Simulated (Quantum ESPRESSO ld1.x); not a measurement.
Results of a calculation; reference values are marked as such.
Input file for ld1.x (Quantum ESPRESSO 7.5):

```
 &input
    zed=87.0,
    iswitch=1,
    rel=0,
    dft='SLA-VWN',
    config='[Ar] 3d10 4s2 4p5',
    prefix='ld1',
    max_out_wfc=37,
    file_charge='ld1.rho',
 /
```

Command: `OMP_NUM_THREADS=1 ld1.x < ld1.in > ld1.out`

It prints (banner and zero overlaps left out):

```
     Program LD1 v.7.5 starts

     --------------------------- All-electron run ----------------------------

     atomic number is 87.00
     dft =SLA-VWN   lsd =0 sic =0 latt =0  beta=0.20 tr2=1.0E-14
     Exchange-correlation= SLA-VWN
                           (   1   2   0   0   0   0   0)
     mesh =2009 r(mesh) =  99.29467 a.u. xmin = -7.00 dx = 0.00800
     1 Ry =  13.60569312 eV

     n l     nl                  e(Ry)          e(Ha)          e(eV)
     1 0     1S 1( 2.00)     -6771.2974     -3385.6487    -92128.1945
     2 0     2S 1( 2.00)     -1326.8121      -663.4060    -18052.1977
     2 1     2P 1( 6.00)     -1288.7625      -644.3812    -17534.5068
     3 0     3S 1( 2.00)      -469.1199      -234.5600     -6382.7021
     3 1     3P 1( 6.00)      -451.3927      -225.6963     -6141.5102
     3 2     3D 1(10.00)      -418.9424      -209.4712     -5700.0017
     4 0     4S 1( 2.00)      -230.9933      -115.4967     -3142.8243
     4 1     4P 1( 5.00)      -223.0124      -111.5062     -3034.2384

     final scf error:  8.3E-16 reached in  17 iterations

     Etot =  -40899.125612 Ry,  -20449.562806 Ha, -556460.952075 eV

     Ekin =   40892.171569 Ry,   20446.085784 Ha,  556366.337495 eV
     Encl =  -88978.183495 Ry,  -44489.091747 Ha,-1210609.859272 eV
     Eh   =    7738.974654 Ry,    3869.487327 Ha,  105294.114234 eV
     Exc  =    -552.088340 Ry,    -276.044170 Ha,   -7511.544531 eV

     normalization and overlap integrals

     s(1S/1S) =  1.000000  <r> =   0.0174  <r2> =    0.0004  r(max) =   0.0116
     s(2S/2S) =  1.000000  <r> =   0.0729  <r2> =    0.0062  r(max) =   0.0627
     s(2P/2P) =  1.000000  <r> =   0.0615  <r2> =    0.0046  r(max) =   0.0485
     s(3S/3S) =  1.000000  <r> =   0.1792  <r2> =    0.0365  r(max) =   0.1676
     s(3P/3P) =  1.000000  <r> =   0.1698  <r2> =    0.0332  r(max) =   0.1573
     s(3D/3D) =  1.000000  <r> =   0.1472  <r2> =    0.0251  r(max) =   0.1227
     s(4S/4S) =  1.000000  <r> =   0.3472  <r2> =    0.1352  r(max) =   0.3444
     s(4P/4P) =  1.000000  <r> =   0.3420  <r2> =    0.1321  r(max) =   0.3389

     ------------------------ End of All-electron run ------------------------
```

Run on one thread of a shared host, so times are rough (Intel(R) Xeon(R) Processor @ 2.60GHz): 0.36 s of CPU time, 1.4 s wall, 17 iterations on 2009 mesh points.
